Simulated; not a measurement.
C3H7FSi can be A, `C=CC[SiH2]F`, or B, `C=C([SiH3])CF`.

Program: an electronic-structure code. Geometries: PBE0-D4/def2-TZVP. ΔE: electronic, gas phase. CCSD(T)/CBS is the MP2 limit (def2-TZVPP, def2-QZVPP) plus CCSD(T) − MP2 in def2-TZVPP, frozen cores. Functionals use def2-TZVPP. B3LYP here is the variant with VWN-RPA as its local correlation; programs differ in this. One conformer a species, not always the lowest.

A:

```xyz
12

C     1.695   -0.512    0.897
C     1.044   -0.310   -0.242
C    -0.391   -0.638   -0.484
Si   -1.394    0.912   -0.189
F    -2.916    0.683   -0.641
H     2.729   -0.214    1.015
H     1.218   -0.990    1.748
H     1.567    0.178   -1.062
H    -0.743   -1.418    0.197
H    -0.558   -0.985   -1.509
H    -0.855    2.043   -0.985
H    -1.396    1.250    1.255
```

B:

Z-matrix (Å, degrees):
```
Si
C 1 1.870
H 1 1.489 2 110.6
H 1 1.489 2 110.6 3 -118.9
H 1 1.484 2 108.6 3 120.6
C 2 1.493 1 118.1 3 59.5
C 2 1.331 1 120.2 3 -120.4
F 6 1.379 2 112.6 1 -180.0
H 6 1.097 2 110.5 1 -59.6
H 6 1.097 2 110.5 1 59.7
H 7 1.085 2 121.5 1 180.0
H 7 1.084 2 121.4 1 -0.0
```

(1) Which is lower in electronic energy at CCSD(T)/CBS, and by how much? (Best estimate.)

(2) Give E(B) − E(A) in kJ/mol with ωB97M-V, HF/def2-TZVPP, CCSD(T)/def2-TZVPP, MP2/def2-TZVPP, PBE-D4, B3LYP, PBE0-D4. (Best estimate.)

Largest T1 diagnostic: 0.012.

Results:

(1) The calculation gave: A, by 221.3 kJ/mol.

(2) Computed: ωB97M-V 214.8, HF/def2-TZVPP 218.1, CCSD(T)/def2-TZVPP 216.0, MP2/def2-TZVPP 227.6, PBE-D4 202.9, B3LYP 212.8, PBE0-D4 209.0. None reverses the order clearly.

From PBE to PBE0 (25 % exact exchange), in def2-TZVPP and without D4, E(B) − E(A) moves by +6.0 kJ/mol.

Wall times of runs on species here (12 atoms): PBE-D4/def2-TZVPP single point (2 runs), 2.6 to 3.6 s each on 2 to 4 threads; B97M-V/def2-TZVPP single point, 11 s on 2 threads; PBE0-D4/def2-TZVP relaxation (2 runs), 7.5 to 31 s each on 2 to 4 threads, plus one NVIDIA H100 GPU for one of the runs; CCSD(T)/def2-TZVPP single point (2 runs), 2.2 s to 3.1 min each on 2 to 4 threads, plus one NVIDIA H100 GPU for one of the runs. They ran on AMD EPYC 7R13 or Arm Neoverse V1. The hosts and some GPUs were shared with other jobs. The program was a development build.
